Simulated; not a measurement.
Reaction (redistribution): `[NH2][Ge]([F])([F])[Cl]` + `C[N](C)[Ge][F]` → `[NH2][Ge]([F])([F])[F]` + `C[N](C)[Ge][Cl]`

Calculated with an electronic-structure code (gas phase, PBE0-D4/def2-TZVP geometries, no zero-point term in ΔE). CCSD(T)/CBS adds triple-zeta CCSD(T) − MP2 to the extrapolated MP2 energy (def2 sets, frozen cores). Functionals use def2-TZVPP. B3LYP here is the variant with VWN-RPA as its local correlation; programs differ in this. HSE06 is defined as in plane-wave codes. For Ge outer-core shells are correlated without core-valence functions, which leaves a few kJ/mol of doubt a bond. Scalar relativity is left out up to krypton. One conformer a species, not always the lowest.

| level | ΔE (kJ/mol) | difference from CCSD(T)/CBS |
| --- | --- | --- |
| LDA (SPW92) | -1.4 | 3.3 |
| PBE-D4 | -1.1 | 3.6 |
| revPBE-D4 | -1.7 | 3.0 |
| r2SCAN-D4 | -2.3 | 2.4 |
| B97M-V | -0.6 | 4.1 |
| PBE0-D4 | -3.2 | 1.5 |
| B3LYP-D4 | -1.8 | 2.9 |
| r2SCAN0-D4 | -4.1 | 0.6 |
| HSE06-D4 | -3.6 | 1.1 |
| BHLYP-D4 | -3.1 | 1.6 |
| CAM-B3LYP-D4 | 1.1 | 5.8 |
| ωB97X-V | 1.5 | 6.2 |
| ωB97M-V | 0.6 | 5.3 |
| B2PLYP | -2.9 | 1.8 |
| PBE-QIDH | -5.3 | -0.6 |
| PBE | -0.6 | 4.1 |
| revPBE | -0.6 | 4.1 |
| BLYP | 0.6 | 5.3 |
| r2SCAN | -2.0 | 2.7 |
| PBE0 | -2.7 | 2.0 |
| B3LYP | -0.9 | 3.8 |
| r2SCANh | -2.8 | 1.9 |
| r2SCAN0 | -3.9 | 0.8 |
| HSE06 | -3.1 | 1.6 |
| BHLYP | -2.3 | 2.4 |
| CAM-B3LYP | 1.6 | 6.3 |
| LC-ωPBE | 3.5 | 8.2 |
| RPA@PBE/def2-TZVPP | -4.1 | 0.6 |
| HF/def2-SVP | -2.9 | 1.8 |
| MP2/def2-SVP | -3.4 | 1.3 |
| CCSD/def2-SVP | -2.2 | 2.5 |
| CCSD(T)/def2-SVP | -2.7 | 2.0 |
| HF/def2-TZVPP | -5.3 | -0.6 |
| CCSD/def2-TZVPP | -5.3 | -0.6 |
| HF/def2-QZVPP | -5.7 | -1.0 |
| MP2/def2-QZVPP | -6.6 | -1.9 |
| SCS-MP2/def2-QZVPP | -5.5 | -0.8 |
| HF/CBS(def2) | -5.7 | -1.0 |
| MP2/CBS(def2) | -6.0 | -1.3 |
| CCSD/CBS(def2) | -4.2 | 0.5 |
| CCSD(T)/CBS | -4.7 | 0 |

Largest T1 diagnostic among the species: 0.015.

Leaving LDA and LC-ωPBE aside and taking each functional with its dispersion term where it has one, the values spread over 6.8 kJ/mol, from PBE-QIDH to ωB97X-V.

CCSD(T)/CBS has its own doubt, a few kJ/mol and more with outer-core shells, so smaller differences from it don't rank the levels.

Wall times of runs on species here (7 to 11 atoms): revPBE-D4/def2-TZVPP single point (4 runs), 0.85 to 8 s each; BHLYP-D4/def2-TZVPP single point (4 runs), 1.8 to 11 s each; B3LYP-D4/def2-TZVPP single point (4 runs), 2.3 to 16 s each; wB97X-V/def2-TZVPP single point (4 runs), 3.2 to 22 s each; MP2/def2-QZVPP single point (4 runs), 9 to 67 s each; CCSD(T)/def2-TZVPP single point (4 runs), 54 s to 6.4 min each. They ran on 4 threads of various Arm Neoverse and Intel Xeon processors. The hosts were shared, and the program was a development build.
